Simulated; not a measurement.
The numbers below are computed, except where a source is named.
Species: the selenium ion Se+. Configuration: [Ar] 3d10 4s2 4p3 (the NIST ground configuration). Level of theory: scalar-relativistic Kohn-Sham, PBEsol, spin-polarised, spherical densities, finite nucleus; open shells are filled with parallel spins first; Fermi nuclear charge, rms radius 4.14 fm (a radial shooting solver on a logarithmic mesh with Libxc functionals).

Normalised radial functions P(r) = r R(r), r in bohr:

```
   r/bohr * 4s up (the largest magnitude, 0.84, reaches the edge; | marks zero)
 0.005699                             |  *
 0.007421                             |  *
  0.00974                             |   *
  0.01278                             |   *
  0.01665                             |    *
  0.02185                             |    *
  0.02868                             |    *
  0.03765                             |  *
  0.04902                             |*
  0.06434                            *|
  0.08446                        *    |
     0.11                     *       |
   0.1444                     *       |
   0.1895                        *    |
   0.2487                             | *
   0.3238                             |        *
   0.4251                             |            *
   0.5579                             |        *
   0.7265                           * |
   0.9536             *               |
    1.252    *                        |
    1.643  *                          |
    2.139        *                    |
    2.808                 *           |
    3.686                        *    |
    4.799                            *|
      6.3                             *
```

4s up: eigenvalue -27.860 eV, 3 radial nodes at r = 0.0566, 0.232, 0.701 bohr, <r> = 1.74 bohr, 90 % of the charge inside 2.58 bohr.

Cost: the calculation behind this needed 0.23 s of wall time on one thread (processor not recorded).
